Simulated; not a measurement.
Q: The mean radii <r> (bohr) of the occupied orbitals of an atom or ion are listed with their occupations. Method: scalar-relativistic Kohn-Sham, SCAN, spin-unpolarised, spherical densities, finite nucleus; meta-GGA in the generalised Kohn-Sham scheme; Fermi nuclear charge, rms radius of each element as measured or else 0.836 A^(1/3) + 0.57 fm; computed with a radial shooting solver on a logarithmic mesh with Libxc functionals.

| orbital | occ. | <r> |
|---|---|---|
| 1s | 2 | 0.01142 |
| 2s | 2 | 0.04787 |
| 2p | 6 | 0.04632 |
| 3s | 2 | 0.1239 |
| 3p | 6 | 0.1309 |
| 3d | 10 | 0.1199 |
| 4s | 2 | 0.2638 |
| 4p | 6 | 0.2880 |
| 4d | 10 | 0.2957 |
| 4f | 14 | 0.2812 |
| 5s | 2 | 0.5035 |
| 5p | 5 | 0.5517 |

Name the element and its charge.

A: Z = 103, lawrencium, charge +36: Lr36+ in [Kr] 4d10 4f14 5s2 5p5. The 1s radius gives Z: for a bare nucleus <r> = (2 gamma + 1)/(2Z) with gamma = sqrt(1 - (Z/c)^2), 0.01126 bohr for Z = 103, and screening makes it slightly larger (0.01142 here). The occupations add up to 67, and the charge is Z minus that.

The run behind this took 0.15 s of wall time on one thread (processor not recorded).
